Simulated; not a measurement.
Cost and result up the ladder for cis-NiBr2(en)2 (C₄H₁₆Br₂N₄Ni) (27 atoms). Charge 0, multiplicity 3. Geometry: r2SCAN-D4/def2-SVP.

```
atom   x (Å)   y (Å)   z (Å)
 Br1   2.734  -0.730   1.343
 Br2   1.174   2.879   0.371
  C3  -0.548  -1.829   1.845
  C4  -1.176  -0.542   2.370
  C5   0.596   0.223  -2.625
  C6  -0.447   1.281  -2.282
  N7  -0.126  -1.655   0.443
  N8  -0.224   0.547   2.164
  N9   1.597   0.208  -1.561
 N10  -1.000   1.036  -0.937
Ni11   0.666   0.366   0.292
 H12  -0.844  -1.984  -0.206
 H13   0.735  -2.188   0.285
 H14  -1.239  -2.679   1.981
 H15   0.367  -2.034   2.424
 H16  -2.096  -0.307   1.804
 H17  -1.473  -0.678   3.427
 H18   0.605   0.450   2.760
 H19  -0.608   1.480   2.319
 H20   2.156   1.068  -1.549
 H21   2.245  -0.580  -1.601
 H22   1.016   0.427  -3.628
 H23   0.125  -0.776  -2.669
 H24   0.051   2.264  -2.240
 H25  -1.226   1.324  -3.063
 H26  -1.864   0.493  -0.983
 H27  -1.195   1.936  -0.486
```

The program on 2 threads of AMD EPYC 7R13 on a shared host and a share (18 GiB) of an NVIDIA H100 80GB HBM3. Times are rough, and most runs start from the orbitals of an earlier one. PBE0-D4/def2-TZVP serves as the yardstick here, not as an exact answer. Differences are given only for rows in sets of like size (and for xTB, whose basis is part of the method), since another set adds its own error. Binding counts from free atoms at the same level (Br doublet, C triplet, N quartet, Ni triplet, H doublet; other spins of the atoms weren't run), without zero-point energy or a counterpoise term.

B3LYP takes the VWN-RPA correlation. Correlated methods freeze 31 core orbitals; core or outer-core shells of Br, Ni are correlated, in sets that lack core-valence functions. Single mean-field runs in def2-TZVP are fitted with def2-universal-jkfit. No other spin state of charge 0 was run. Another isomer (triplet) lies 0.57 eV lower at PBE0-D4/def2-TZVP; other spin states weren't run for this one.

Correlated methods converge slowly with the basis.

```tsv
level	functions	wall time	binding energy per atom (eV)	difference from PBE0-D4/def2-TZVP (eV)
PBE-D4/def2-SVP	287	3.5 s	3.89	–
PBE0-D4/def2-SVP	287	3.9 s	3.81	–
B3LYP-D4/def2-TZVP	485	4 s	3.73	-0.02
PBE0-D4/def2-TZVP	485	5.5 s	3.75	0.00
PBE-D4/def2-TZVP (with forces)	485	5.5 s	3.81	0.07
r2SCAN-D4/def2-TZVP	485	6 s	3.74	-0.01
MP2/def2-TZVP	485	6 s	3.63	-0.12
```
